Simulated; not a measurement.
The gradient vanishes at this geometry of Cl3Cu3.

```xyz
6

Cu     0.0000     0.0000     1.6798
Cl     1.9878     0.0000     0.9120
Cu     0.0000     1.2156    -0.5378
Cl    -1.9878     0.0000     0.9120
Cu     0.0000    -1.2156    -0.5378
Cl     0.0000     0.0000    -2.4282
```
Charge 0, spin multiplicity 1.

Task: Minimum or saddle, according to PBE0-D3(BJ)/def2-TZVP, restricted?

Result: First-order saddle, 108i cm⁻¹. Modes (cm⁻¹): 108i, 12, 53, 80, 86, 111, 130, 188, 205, 320, 328, 388. The lowest imaginary mode moves mainly Cl2, Cl4, Cu3, Cu5. Stepping along it and relaxing lowers the energy by 41.7 kcal/mol: the atoms rearrange to a network that is planar, 9 bonds (3 Cl with 2 neighbours, 3 Cu with 4 neighbours), and the point group is then D3h (minimum). The finite-difference Hessian keeps the D3 coordination weights fixed.
